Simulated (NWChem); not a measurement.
# BH2OF3; SMILES of its parts FB(F)F.O

```xyz
7

B     -0.0034     0.2596     0.0604
F      1.1246     0.2334     0.8084
F     -1.1690     0.2251     0.7474
F      0.0246     1.0205    -1.0391
O      0.0168    -1.3739    -0.5713
H     -0.7467    -1.8211    -0.1780
H      0.8071    -1.7960    -0.2041
```
Atoms are numbered in this order, from 1.

Results from NWChem. Geometry: optimised at PBE0/def2-SVP. B3LYP is NWChem's, with the RPA form of VWN correlation.

Task: Predict the results for B3LYP/def2-SVP. Quantities: highest occupied level (eV); orbital gap (eV); dipole (D).

Result: 
| Property | Result |
|---|---|
| highest occupied level (eV) | -10.14 |
| orbital gap (eV) | 9.97 |
| dipole (D) | 4.70 |
